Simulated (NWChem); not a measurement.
Molecule: AlNH$_{5}$Cl; SMILES of its parts N.[AlH2][Cl]

```xyz
8

Al    -0.8194    -0.4295     0.0000
H     -1.4911    -0.8317     1.3903
H     -1.4911    -0.8317    -1.3903
Cl     0.2583     1.4377     0.0000
N      0.8315    -1.6565     0.0000
H      1.4117    -1.4738    -0.8213
H      0.5990    -2.6514     0.0000
H      1.4117    -1.4738     0.8213
```
Atoms are numbered in this order, from 1.

All runs use the structure optimised with PBE0/def2-SVP.

Symmetry labels are those of Cs in the frame above (b1 and b2, or b-type labels, depend on it).

### Question
List the 4 lowest vertical singlet excitations and the 4 lowest triplet ones from PBE/6-31+G* (spherical d), TDA (NWChem).

### Answer
```tsv
state	energy (eV)	oscillator strength	symmetry	leading excitation (squared amplitude)
S1	4.80	0.001	a"	HOMO → LUMO (1.00)
S2	5.58	0.066	a'	HOMO−1 → LUMO (0.99)
S3	5.86	0.007	a"	HOMO−2 → LUMO (1.00)
S4	6.08	0.010	a"	HOMO → LUMO+1 (0.99)
T1	4.73	spin-forbidden	a"	HOMO → LUMO (1.00)
T2	5.39	spin-forbidden	a'	HOMO−1 → LUMO (1.00)
T3	5.80	spin-forbidden	a"	HOMO−2 → LUMO (0.93)
T4	5.89	spin-forbidden	a"	HOMO → LUMO+1 (0.92)
```
